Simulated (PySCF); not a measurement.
Nuclear repulsion and electron count by hand

System: CH2N, charge +1, singlet, geometry from GFN2-xTB. Level: PySCF with PBE/6-311G**. Sums are taken with unrounded values, so a last digit can differ.

Coordinates (Å):

```
atom        x        y         z
----  -------  -------  --------
C1    0.00000  0.00000  -0.60034
N2    0.00000  0.00000   0.53267
H3    0.00000  0.00000  -1.67488
H4    0.00000  0.00000   1.54824
```

### Question
Work out the nuclear repulsion energy and the numbers of alpha and beta electrons.

### Answer
In atomic units each pair adds Z_i Z_j / r_ij, with r in bohr (1 bohr = 0.529177 Å).
| pair | r (Å) | r (bohr) | Z_i Z_j | term (Eh) |
|---|---|---|---|---|
| C1-N2 | 1.1330 | 2.1411 | 42 | 19.6164 |
| C1-H3 | 1.0745 | 2.0306 | 6 | 2.9548 |
| C1-H4 | 2.1486 | 4.0602 | 6 | 1.4778 |
| N2-H3 | 2.2075 | 4.1717 | 7 | 1.6780 |
| N2-H4 | 1.0156 | 1.9192 | 7 | 3.6474 |
| H3-H4 | 3.2231 | 6.0908 | 1 | 0.1642 |
The sum is 29.5385 Eh; PySCF gives 29.5385 Eh. The atomic numbers add up to 15, so at charge +1 there are 14 electrons; multiplicity 1 means 0 unpaired, so 7 alpha and 7 beta.
